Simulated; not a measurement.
The technetium ion Tc3+, 40 electrons, occupied as [Ar] 3d10 4s2 4p5.75 4d4 5p0.25 (fractional occupations, a model configuration). Calculated with a radial shooting solver on a logarithmic mesh with Libxc functionals: scalar-relativistic Kohn-Sham, PBEsol, spin-polarised, spherical densities, finite nucleus; open shells are filled with parallel spins first (spin-orbit coupling, left out, can overturn this in heavy ions); Fermi nuclear charge, rms radius 4.4112 fm.

Unscreened Slater integrals over Kohn-Sham orbitals (eV). They are taken over the spin-up orbitals.

F0(5p,5p): 8.2646
F2(5p,5p): 4.4789
F0(5p,4d): 10.063
F2(5p,4d): 3.3821
G1(5p,4d): 1.4100
G3(5p,4d): 1.2371
F0(5p,4p): 10.424
F2(5p,4p): 2.7102
G0(5p,4p): 0.58669
G2(5p,4p): 0.76606
F0(5p,4s): 10.539
G1(5p,4s): 0.83811
F0(4d,4d): 16.498
F2(4d,4d): 8.3775
F4(4d,4d): 5.5122
F0(4d,4p): 18.403
F2(4d,4p): 9.1388
G1(4d,4p): 11.438
G3(4d,4p): 7.0100
F0(4d,4s): 19.001
G2(4d,4s): 8.3175
F0(4p,4p): 21.203
F2(4p,4p): 11.176
F0(4p,4s): 22.155
G1(4p,4s): 15.055
F0(4s,4s): 23.269

Derived for the open shells (J is the average intra-shell exchange parameter used in DFT+U). 4p: J = F2/5 = 2.235 eV. 4d: Racah B = F2/49 - 5 F4/441 = 0.1085 eV, C = 35 F4/441 = 0.4375 eV, C/B = 4.03, F4/F2 = 0.658, J = (F2 + F4)/14 = 0.9921 eV. 5p: J = F2/5 = 0.8958 eV.

Run time: the calculation behind this took 0.19 s of wall time on one thread (processor not recorded).
